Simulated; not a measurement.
Geometry optimisation, RKS PBE0/6-31G.

The input (input.yaml):

```yaml
crystal:
  periodic: [false, false, false]
  atoms:
    - { symbol: "N", position_ang: [-0.4091, -1.8383, 0.9906] }
    - { symbol: B, position_ang: [0.0135, -0.4224, 0.5342] }
    - { symbol: "N", position_ang: [0.9643, 0.5834, 1.0006] }
    - { symbol: C, position_ang: [0.8743, 1.3486, -0.2047] }
    - { symbol: C, position_ang: [-0.0579, 0.4222, -0.7403] }
    - { symbol: S, position_ang: [-0.9446, 0.303, -2.2687] }
    - { symbol: H, position_ang: [-1.362, -1.9485, 0.5363] }
    - { symbol: H, position_ang: [0.2379, -2.4713, 0.5523] }
    - { symbol: H, position_ang: [1.594, 0.7069, 1.9085] }
    - { symbol: H, position_ang: [1.2155, 2.2667, -0.5514] }
    - { symbol: H, position_ang: [-2.0607, 0.9927, -1.7367] }
basis:
  gaussian: { orbitals: "6-31G" }
hamiltonian:
  xc: pbe0
relax:
  f_tol: 0.02
  max_steps: 40
scf:
  lower_state_search: "off"
```

Command:

```bash
$ dft run input.yaml --threads 1 --pin off --max-ram 2048MiB --backend cpu --events-out ev --progress --plain --runs-dir out
```

Q: Where does it end, and by what steps?

A: It converged. Limits of this set-up: no polarisation functions. After 15 steps the energy has fallen by 2.147 eV; H8 moved furthest, 0.98 Å.

```tsv
step	energy less start (eV)	largest force component (eV/Å)	accepted
0	0.0000	5.734	yes
1	-1.0670	2.079	yes
2	-1.4377	1.406	yes
3	-1.7061	1.847	yes
4	-1.9569	1.280	yes
5	-2.0629	0.584	yes
6	-2.0762	0.564	yes
7	-1.9281	1.368	no
8	-2.1182	0.120	yes
9	-2.1243	0.325	yes
10	-2.1200	1.029	no
11	-2.1432	0.157	yes
12	-2.1459	0.085	yes
13	-2.1464	0.073	yes
14	-2.1469	0.026	yes
15	-2.1470	0.012	yes
```

```xyz
11
Properties=species:S:1:pos:R:3
N -0.346 -1.771 0.763
B 0.107 -0.522 0.370
N 1.213 0.354 0.856
C 0.816 1.281 -0.179
C -0.209 0.583 -0.733
S -1.020 0.818 -2.327
H -1.106 -2.231 0.288
H 0.079 -2.306 1.504
H 1.524 0.633 1.772
H 1.328 2.206 -0.420
H -2.319 0.899 -1.873
```

Whether the end is a true minimum wasn't checked by a vibrational analysis.

The run took 55 s on 1 thread of Arm Neoverse V2, with other jobs on the host, peak memory 0.15 GiB.
